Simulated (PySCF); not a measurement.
PySCF input file for C₄H₁₀O₂Zn₂, SMILES C([O][Zn][CH3])C[O][Zn][CH3], M06-2X/def2-SVP. Geometry: B3LYP-D3(BJ)/def2-SVP. The values are those of a single conformer.

```python
import numpy as np
from pyscf import gto, scf, dft, lo
from pyscf.data import radii
from pyscf.prop.polarizability import rks as pol

mol = gto.M(
    atom='''
    C    -2.63400358   -0.37721098   -2.50127628
    Zn   -1.58533312   -0.14550782   -0.89656364
    O    -0.53816495   -0.00710529    0.57658977
    C    -0.70777186    0.82421790    1.72756789
    C     0.48904722    0.57677827    2.65457616
    O     1.68973487    0.65621096    1.96826330
    Zn    1.57678802   -0.07030189    0.27511255
    C     2.00318371   -0.73003510   -1.52158460
    H    -3.55899793   -0.93357251   -2.28587476
    H    -2.90393887    0.59880390   -2.93277042
    H    -2.05196622   -0.93948723   -3.24776091
    H    -1.66065669    0.59630742    2.24100987
    H    -0.72245654    1.88980193    1.42383425
    H     0.44044061    1.32714496    3.47363869
    H     0.33773798   -0.41865553    3.13857133
    H     3.03633477   -0.48932468   -1.81777900
    H     1.33572635   -0.28659111   -2.28227833
    H     1.88883710   -1.82548229   -1.58158181
    ''',
    basis='def2-SVP',
    charge=0,
    spin=0,
    max_memory=1600,
    verbose=4,
)
mf = dft.RKS(mol, xc='m06-2x').density_fit(auxbasis='def2-universal-jkfit')
mf.grids.level = 4
mf.conv_tol = 1e-10
mf.max_cycle = 100
mf.kernel()
mf.analyze()

# [left out here: the lines that compute and print the populations, bond orders and multipoles]
```

Log of the run:

```
PySCF version 2.14.0

[INPUT] verbose = 4
[INPUT] num. atoms = 18
[INPUT] num. electrons = 110
[INPUT] charge = 0
[INPUT] spin (= nelec alpha-beta = 2S) = 0
[INPUT] symmetry False subgroup None
[INPUT] Mole.unit = angstrom
[INPUT] Symbol           X                Y                Z      unit          X                Y                Z       unit  Magmom
[INPUT]  1 C     -2.634003580000  -0.377210980000  -2.501276280000 AA   -4.977545377324  -0.712825443379  -4.726727131071 Bohr   0.0
[INPUT]  2 Zn    -1.585333120000  -0.145507820000  -0.896563640000 AA   -2.995845413002  -0.274969928783  -1.694259732843 Bohr   0.0
[INPUT]  3 O     -0.538164950000  -0.007105290000   0.576589770000 AA   -1.016984365340  -0.013427052136   1.089596751526 Bohr   0.0
[INPUT]  4 C     -0.707771860000   0.824217900000   1.727567890000 AA   -1.337494974074   1.557546097964   3.264630173693 Bohr   0.0
[INPUT]  5 C      0.489047220000   0.576778270000   2.654576160000 AA    0.924165307780   1.089952964900   5.016421919200 Bohr   0.0
[INPUT]  6 O      1.689734870000   0.656210960000   1.968263300000 AA    3.193136127428   1.240058994338   3.719478578033 Bohr   0.0
[INPUT]  7 Zn     1.576788020000  -0.070301890000   0.275112550000 AA    2.979697514295  -0.132851318139   0.519887372931 Bohr   0.0
[INPUT]  8 C      2.003183710000  -0.730035100000  -1.521584600000 AA    3.785468589090  -1.379566400319  -2.875378169356 Bohr   0.0
[INPUT]  9 H     -3.558997930000  -0.933572510000  -2.285874760000 AA   -6.725531365594  -1.764196361323  -4.319677251456 Bohr   0.0
[INPUT] 10 H     -2.903938870000   0.598803900000  -2.932770420000 AA   -5.487649146779   1.131575373321  -5.542132880026 Bohr   0.0
[INPUT] 11 H     -2.051966220000  -0.939487230000  -3.247760910000 AA   -3.877654172659  -1.775373562226  -6.137378637968 Bohr   0.0
[INPUT] 12 H     -1.660656690000   0.596307420000   2.241009870000 AA   -3.138186331027   1.126857709846   4.234894896747 Bohr   0.0
[INPUT] 13 H     -0.722456540000   1.889801930000   1.423834250000 AA   -1.365244997501   3.571208077374   2.690656779276 Bohr   0.0
[INPUT] 14 H      0.440440610000   1.327144960000   3.473638690000 AA    0.832312127036   2.507940501997   6.564225779793 Bohr   0.0
[INPUT] 15 H      0.337737980000  -0.418655530000   3.138571330000 AA    0.638232284064  -0.791144292235   5.931040236112 Bohr   0.0
[INPUT] 16 H      3.036334770000  -0.489324680000  -1.817779000000 AA    5.737841137794  -0.924689631190  -3.435104464986 Bohr   0.0
[INPUT] 17 H      1.335726350000  -0.286591110000  -2.282278330000 AA    2.524156978865  -0.541578707635  -4.312880983730 Bohr   0.0
[INPUT] 18 H      1.888837100000  -1.825482290000  -1.581581810000 AA    3.569384812918  -3.449661573344  -2.988756464494 Bohr   0.0

nuclear repulsion = 936.192685032833
number of shells = 88
number of NR pGTOs = 360
number of NR cGTOs = 196
basis = def2-SVP
ecp = {}


[settings echo left out]
init E= -3866.63975949264
  HOMO = -0.321001973610623  LUMO = -0.06930443019235  gap/eV = 6.84904
cycle= 1 E= -3866.58743902209  delta_E= 0.0523  |g|= 0.99  |ddm|= 4.32
  HOMO = -0.108987368269394  LUMO = -0.00309852024653168  gap/eV = 2.88138
cycle= 2 E= -3866.43003482442  delta_E= 0.157  |g|= 1.38  |ddm|= 2.23
  HOMO = -0.285511293304793  LUMO = -0.00993985795671204  gap/eV = 7.49868
cycle= 3 E= -3866.79272873564  delta_E= -0.363  |g|= 0.0936  |ddm|= 1.39
  HOMO = -0.275220080445548  LUMO = -0.00963341533914797  gap/eV = 7.22698
cycle= 4 E= -3866.79426643183  delta_E= -0.00154  |g|= 0.0566  |ddm|= 0.127
  HOMO = -0.280553858823779  LUMO = -0.00766147581938625  gap/eV = 7.42578
cycle= 5 E= -3866.7950484872  delta_E= -0.000782  |g|= 0.00751  |ddm|= 0.057
  HOMO = -0.280056686091601  LUMO = -0.00771754934838143  gap/eV = 7.41073
cycle= 6 E= -3866.79505945368  delta_E= -1.1e-05  |g|= 0.00431  |ddm|= 0.0104
  HOMO = -0.280280982655462  LUMO = -0.0077510065088644  gap/eV = 7.41592
cycle= 7 E= -3866.79506233371  delta_E= -2.88e-06  |g|= 0.000793  |ddm|= 0.00409
  HOMO = -0.28022412069301  LUMO = -0.00770606826211662  gap/eV = 7.41559
cycle= 8 E= -3866.79506255393  delta_E= -2.2e-07  |g|= 0.000329  |ddm|= 0.00167
  HOMO = -0.280249047966788  LUMO = -0.00770446972919192  gap/eV = 7.41632
cycle= 9 E= -3866.79506257383  delta_E= -1.99e-08  |g|= 0.000149  |ddm|= 0.000395
  HOMO = -0.280243601905152  LUMO = -0.0077115609993097  gap/eV = 7.41597
cycle= 10 E= -3866.79506257827  delta_E= -4.44e-09  |g|= 2.11e-05  |ddm|= 0.000176
  HOMO = -0.280244495732594  LUMO = -0.00770991625669026  gap/eV = 7.41604
cycle= 11 E= -3866.79506257842  delta_E= -1.45e-10  |g|= 7.4e-06  |ddm|= 3.75e-05
  HOMO = -0.280245394448622  LUMO = -0.00770983751211052  gap/eV = 7.41607
cycle= 12 E= -3866.79506257843  delta_E= -1.55e-11  |g|= 4.86e-06  |ddm|= 1.27e-05
  HOMO = -0.280244589081772  LUMO = -0.00770991807262522  gap/eV = 7.41605
Extra cycle  E= -3866.79506257843  delta_E= 2.73e-12  |g|= 5.91e-06  |ddm|= 8.88e-06
converged SCF energy = -3866.79506257843
**** SCF Summaries ****
[...]
pop of  2 O 2px           1.82523
pop of  2 O 2py           1.77623
pop of  2 O 2pz           1.56401
pop of  2 O 3px           0.01099
pop of  2 O 3py           0.00674
pop of  2 O 3pz           0.00671
pop of  2 O 3dxy          0.00035
pop of  2 O 3dyz          0.00107
pop of  2 O 3dz^2         0.00040
pop of  2 O 3dxz          0.00056
pop of  2 O 3dx2-y2       0.00049
pop of  3 C 1s            1.99991
pop of  3 C 2s            0.99110
pop of  3 C 3s            0.00474
pop of  3 C 2px           1.08294
pop of  3 C 2py           0.98014
pop of  3 C 2pz           0.88307
pop of  3 C 3px           0.00569
pop of  3 C 3py           0.00608
pop of  3 C 3pz           0.00709
pop of  3 C 3dxy          0.00059
pop of  3 C 3dyz          0.00219
pop of  3 C 3dz^2         0.00165
pop of  3 C 3dxz          0.00168
pop of  3 C 3dx2-y2       0.00183
pop of  4 C 1s            1.99991
pop of  4 C 2s            0.96565
pop of  4 C 3s            0.00533
pop of  4 C 2px           0.84777
pop of  4 C 2py           1.09224
pop of  4 C 2pz           0.99948
pop of  4 C 3px           0.00978
pop of  4 C 3py           0.00631
pop of  4 C 3pz           0.00589
pop of  4 C 3dxy          0.00184
pop of  4 C 3dyz          0.00183
pop of  4 C 3dz^2         0.00130
pop of  4 C 3dxz          0.00231
pop of  4 C 3dx2-y2       0.00219
pop of  5 O 1s            1.99996
pop of  5 O 2s            1.71658
pop of  5 O 3s            0.00891
pop of  5 O 2px           1.54686
pop of  5 O 2py           1.88300
pop of  5 O 2pz           1.66663
pop of  5 O 3px           0.00405
pop of  5 O 3py           0.00871
pop of  5 O 3pz           0.00744
pop of  5 O 3dxy          0.00096
pop of  5 O 3dyz          0.00045
pop of  5 O 3dz^2         0.00055
pop of  5 O 3dxz          0.00159
pop of  5 O 3dx2-y2       0.00164
pop of  6 Zn 1s           2.00000
pop of  6 Zn 2s           1.99998
pop of  6 Zn 3s           1.99984
pop of  6 Zn 4s           0.74865
pop of  6 Zn 5s           0.00772
pop of  6 Zn 2px          2.00000
pop of  6 Zn 2py          2.00000
pop of  6 Zn 2pz          1.99999
pop of  6 Zn 3px          1.99999
pop of  6 Zn 3py          1.99998
pop of  6 Zn 3pz          1.99999
pop of  6 Zn 4px          0.02795
pop of  6 Zn 4py          0.03204
pop of  6 Zn 4pz          0.03687
pop of  6 Zn 3dxy         1.99848
pop of  6 Zn 3dyz         1.97916
pop of  6 Zn 3dz^2        1.97149
pop of  6 Zn 3dxz         1.99485
pop of  6 Zn 3dx2-y2      1.99772
pop of  6 Zn 4dxy         0.00018
pop of  6 Zn 4dyz         0.00059
pop of  6 Zn 4dz^2        0.00073
pop of  6 Zn 4dxz         0.00038
pop of  6 Zn 4dx2-y2      0.00035
pop of  6 Zn 4f-3         0.00000
pop of  6 Zn 4f-2         0.00000
pop of  6 Zn 4f-1         0.00000
pop of  6 Zn 4f+0         0.00000
pop of  6 Zn 4f+1         0.00000
pop of  6 Zn 4f+2         0.00000
pop of  6 Zn 4f+3         0.00000
pop of  7 C 1s            1.99991
pop of  7 C 2s            1.12682
pop of  7 C 3s            0.00786
pop of  7 C 2px           1.12763
pop of  7 C 2py           1.14537
pop of  7 C 2pz           1.36358
pop of  7 C 3px           0.00324
pop of  7 C 3py           0.00318
pop of  7 C 3pz           0.01088
pop of  7 C 3dxy          0.00032
pop of  7 C 3dyz          0.00045
pop of  7 C 3dz^2         0.00072
pop of  7 C 3dxz          0.00089
pop of  7 C 3dx2-y2       0.00109
pop of  8 H 1s            0.88773
pop of  8 H 2s            0.00619
pop of  8 H 2px           0.00073
pop of  8 H 2py           0.00027
pop of  8 H 2pz           0.00012
pop of  9 H 1s            0.88754
pop of  9 H 2s            0.00619
pop of  9 H 2px           0.00012
pop of  9 H 2py           0.00072
pop of  9 H 2pz           0.00027
pop of  10 H 1s           0.88482
pop of  10 H 2s           0.00625
pop of  10 H 2px          0.00028
pop of  10 H 2py          0.00028
pop of  10 H 2pz          0.00056
pop of  11 H 1s           0.91629
pop of  11 H 2s           0.00786
pop of  11 H 2px          0.00095
pop of  11 H 2py          0.00020
pop of  11 H 2pz          0.00043
pop of  12 H 1s           0.92077
pop of  12 H 2s           0.00894
pop of  12 H 2px          0.00008
pop of  12 H 2py          0.00116
pop of  12 H 2pz          0.00031
pop of  13 H 1s           0.92202
pop of  13 H 2s           0.00706
pop of  13 H 2px          0.00026
pop of  13 H 2py          0.00064
pop of  13 H 2pz          0.00072
pop of  14 H 1s           0.94002
pop of  14 H 2s           0.00723
pop of  14 H 2px          0.00023
pop of  14 H 2py          0.00102
pop of  14 H 2pz          0.00035
pop of  15 H 1s           0.89611
pop of  15 H 2s           0.00574
pop of  15 H 2px          0.00082
pop of  15 H 2py          0.00013
pop of  15 H 2pz          0.00020
pop of  16 H 1s           0.92136
pop of  16 H 2s           0.00484
pop of  16 H 2px          0.00030
pop of  16 H 2py          0.00021
pop of  16 H 2pz          0.00066
pop of  17 H 1s           0.90563
pop of  17 H 2s           0.00520
pop of  17 H 2px          0.00009
pop of  17 H 2py          0.00089
pop of  17 H 2pz          0.00015
 [note: PySCF takes these on meta-Lowdin orbitals]
 ** Mulliken atomic charges  **
charge of    0C =     -0.75575
charge of    1Zn =      1.17688
charge of    2O =     -0.91345
charge of    3C =      0.03129
charge of    4C =      0.05815
charge of    5O =     -0.84731
charge of    6Zn =      1.20306
charge of    7C =     -0.79196
charge of    8H =      0.10497
charge of    9H =      0.10516
charge of   10H =      0.10781
charge of   11H =      0.07428
charge of   12H =      0.06873
charge of   13H =      0.06931
charge of   14H =      0.05116
charge of   15H =      0.09700
charge of   16H =      0.07263
charge of   17H =      0.08803
Dipole moment(X, Y, Z, Debye): -4.36815, -0.29377, -2.09225
Mulliken charges [-0.4095  0.7496 -0.7244  0.1439  0.2091 -0.6493  0.7481 -0.4614  0.0717
  0.0718  0.0754  0.0197  0.0244  0.0067 -0.002   0.0587  0.021   0.0466] spin [0. 0. 0. 0. 0. 0. 0. 0. 0. 0. 0. 0. 0. 0. 0. 0. 0. 0.]
lowdin charges [-0.3758  0.7691 -0.4356  0.035   0.0309 -0.4711  0.6902 -0.4094  0.0325
  0.0328  0.0349  0.0077  0.0047  0.0066 -0.0056  0.0255  0.0083  0.0195] spin [0. 0. 0. 0. 0. 0. 0. 0. 0. 0. 0. 0. 0. 0. 0. 0. 0. 0.]
meta_lowdin charges [-0.7557  1.1769 -0.9135  0.0313  0.0582 -0.8473  1.2031 -0.792   0.105
  0.1052  0.1078  0.0743  0.0687  0.0693  0.0512  0.097   0.0726  0.088 ] spin [0. 0. 0. 0. 0. 0. 0. 0. 0. 0. 0. 0. 0. 0. 0. 0. 0. 0.]
IAO charges [-0.9267  1.2995 -0.9739 -0.0513 -0.0134 -0.8962  1.3478 -0.9542  0.1391
  0.1392  0.1419  0.1064  0.1026  0.1008  0.0813  0.1311  0.1047  0.1213] spin [0. 0. 0. 0. 0. 0. 0. 0. 0. 0. 0. 0. 0. 0. 0. 0. 0. 0.]
bond order C1-Zn2: Mayer 0.991, Wiberg (Lowdin) 0.940
bond order Zn2-O3: Mayer 0.686, Wiberg (Lowdin) 0.804
bond order O3-C4: Mayer 0.883, Wiberg (Lowdin) 1.142
bond order C4-C5: Mayer 1.045, Wiberg (Lowdin) 1.047
bond order C5-O6: Mayer 1.069, Wiberg (Lowdin) 1.299
bond order O3-Zn7: Mayer 0.257, Wiberg (Lowdin) 0.337
bond order O6-Zn7: Mayer 0.724, Wiberg (Lowdin) 0.771
bond order Zn7-C8: Mayer 0.900, Wiberg (Lowdin) 0.869
bond order C1-H9: Mayer 0.974, Wiberg (Lowdin) 0.994
bond order C1-H10: Mayer 0.974, Wiberg (Lowdin) 0.994
bond order C1-H11: Mayer 0.973, Wiberg (Lowdin) 0.993
bond order C4-H12: Mayer 0.950, Wiberg (Lowdin) 0.949
bond order C4-H13: Mayer 0.950, Wiberg (Lowdin) 0.945
bond order C5-H14: Mayer 0.941, Wiberg (Lowdin) 0.933
bond order C5-H15: Mayer 0.938, Wiberg (Lowdin) 0.933
bond order C8-H16: Mayer 0.978, Wiberg (Lowdin) 0.999
bond order C8-H17: Mayer 0.973, Wiberg (Lowdin) 1.000
bond order C8-H18: Mayer 0.978, Wiberg (Lowdin) 1.001
dipole / D [-4.3681 -0.2938 -2.0922] traceless quadrupole (Buckingham) / D A [[ 1.1071 -3.2603 -7.2777]
 [-3.2603  6.1632 -4.6009]
 [-7.2777 -4.6009 -7.2703]]
ESP charges [-1.0523  0.9034 -0.5915  0.0164  0.3129 -0.7431  0.9123 -1.0669  0.23
  0.2242  0.2396  0.0225  0.0389 -0.0147 -0.0361  0.2186  0.185   0.201 ]
Isotropic polarizability 85.2505844148
Polarizability anisotropy 30.786634415
 [note: in bohr^3; PySCF takes this anisotropy from the diagonal elements only. The off-diagonal ones (xy -1.42, xz 5.54, yz 10.35) are left out, so the rotation-invariant anisotropy is larger]
```

The run converged.
